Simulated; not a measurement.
Reactions of C3H10SSi (`CC[SiH2]CS`).

Calculated with an electronic-structure code (gas phase, PBE0-D4/def2-TZVP geometries, no zero-point term in ΔE). CCSD(T)/CBS adds triple-zeta CCSD(T) − MP2 to the extrapolated MP2 energy (def2 sets, frozen cores). This one scheme is used for every species. DFT in def2-TZVPP. Elements past krypton have def2 core potentials. For Br, I outer-core shells are correlated without core-valence functions, which leaves a few kJ/mol of doubt a bond. Scalar relativity is left out up to krypton. One conformer a species, not always the lowest.

```tsv
reaction	r2SCAN-D4 (kcal/mol)	ωB97M-V (kcal/mol)
`CC[SiH2]CS` + `SS` → `SC[SiH2]SS` + ethane	-15.7	-14.7
`CC[SiH2]CS` + HBr → `CC[SiH2]Br` + CH₃SH	-24.8	-24.3
`CC[SiH2]CS` + HI → `CC[SiH2]I` + CH₃SH	-22.8	-21.9
`CC[SiH2]CS` + `C=C=N` → `C=C=NCS` + `CC[SiH3]`	13.9	14.5
`CC[SiH2]CS` → `CC(C)S[SiH3]`	-9.3	-8.2
`CC[SiH2]CS` → CH₃SH + `CC[SiH]`	59.4	54.9
`CC[SiH2]CS` + H₂ → `CC[SiH2]C` + H₂S	-18.2	-18.5
`CC[SiH2]CS` + `N#CO` → `CCOC#N` + `[SiH3]CS`	12.5	13.2
`CC[SiH2]CS` + CH₃OH → `CO[SiH2]CS` + ethane	-25.4	-24.9
`CC[SiH2]CS` + `F[SiH2][SiH3]` → `F[SiH2]CS` + `CC[SiH2][SiH3]`	-3.6	-3.3
```

Give the CCSD(T)/CBS values in the same order. (Best estimate.)

The program gave: -15.4, -24.5, -23.0, 14.2, -9.4, 56.0, -18.0, 13.4, -24.7, -3.1 kcal/mol.

Largest T1 diagnostic: 0.015, for `C=C=N`.

Wall-clock times of runs on species here (2 to 15 atoms): PBE0-D4/def2-TZVPP single point (25 runs), 0.05 to 4.6 s each on 2 to 4 threads, plus one NVIDIA H100 GPU for 2 of the runs; PBE0-D4/def2-TZVP vibrational analysis (20 runs), 0.15 s to 3.5 min each on 2 to 4 threads. They ran on various AMD EPYC, Arm Neoverse and Intel Xeon processors (where recorded). Some hosts and some GPUs were shared with other jobs. The program was a development build.
